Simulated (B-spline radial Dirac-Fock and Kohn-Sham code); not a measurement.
Compton profile of Pa⁺

System: the Pa⁺ ion, [Rn] 5f2 7s2.

Calculated with an atomic code on a B-spline grid, using the impulse approximation on Dirac-Fock orbitals of the configuration average with a finite nucleus. pz is in atomic units of momentum; subshell profiles are per electron, for a selection of subshells; open shells are spread over both j values by their weights.

```
  pz   J total   J 2p3/2   J 4p3/2   J 6s1/2   J 7s1/2
0.21     11.78    0.0154    0.0812     0.533     0.973
0.31     10.82    0.0154    0.0812     0.488     0.555
0.45     9.829    0.0154    0.0812     0.410     0.204
0.66     8.961    0.0154    0.0812     0.281    0.0923
0.96     7.795    0.0154    0.0811     0.137    0.0766
 1.4     6.332    0.0154    0.0806    0.0549    0.0202
   2     5.266    0.0154    0.0787    0.0475   0.00653
   3     3.898    0.0154    0.0714    0.0207   0.00358
 4.3     2.730    0.0154    0.0540   0.00546  0.000719
 6.3     1.989    0.0154    0.0247   0.00366  0.000486
 9.2     1.226    0.0151   0.00698  0.000672  8.53e-05
  13    0.6822    0.0145   0.00571  0.000493  6.20e-05
  20    0.3021    0.0120   0.00166  6.54e-05  8.16e-06
  28    0.1432   0.00833  0.000404  5.02e-05  6.24e-06
  41   0.05453   0.00364  0.000318  9.56e-06  1.19e-06
  60   0.01911  0.000932  9.54e-05  1.77e-06    < 1e-6
  88  0.006508  0.000144  1.40e-05  1.39e-06    < 1e-6
 130  0.002005  1.54e-05  1.39e-06    < 1e-6    < 1e-6
```

Question: What is the peak value J(0), and which subshell contributes most to it?

Answer: J(0) = 13.11. The 7s1/2 subshell gives the largest part, 24 %.

Mean momentum ⟨p⟩ by subshell (a.u.): 1s1/2 109, 2s1/2 38.8, 2p1/2 50.3, 2p3/2 40.8, 3s1/2 19.2, 3p1/2 22.9, 3p3/2 20.0, 3d3/2 24.1, 3d5/2 23.2, 4s1/2 10.3, 4p1/2 11.6, 4p3/2 10.4, 4d3/2 11.6, 4d5/2 11.3, 4f5/2 12.3, 4f7/2 12.1, 5s1/2 5.05, 5p1/2 5.42, 5p3/2 4.87, 5d3/2 4.91, 5d5/2 4.74, 5f5/2 3.42, 5f7/2 3.33, 6s1/2 2.14, 6p1/2 2.17, 6p3/2 1.87, 7s1/2 0.704.
